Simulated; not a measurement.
Fr3+, configuration [Hg] 6p4 (the NIST ground configuration). Method: scalar-relativistic Kohn-Sham, LDA (Slater exchange, Perdew-Wang correlation), spin-unpolarised, spherical densities, point nucleus; computed with a radial shooting solver on a logarithmic mesh with Libxc functionals.

X-ray form factor f0, the Fourier transform of the density (f0(0) = 84):

sin(theta)/lambda (1/angstrom),f0 (electrons)
0.05,83.098
0.1,80.608
0.15,77.058
0.2,73.035
0.25,68.984
0.3,65.138
0.4,58.273
0.5,52.363
0.6,47.241
0.8,39.039
1,32.843
1.25,26.765
1.5,22.060
2,16.292

Time and hardware: the calculation behind this took 0.22 s (wall time) on one thread (processor not recorded).
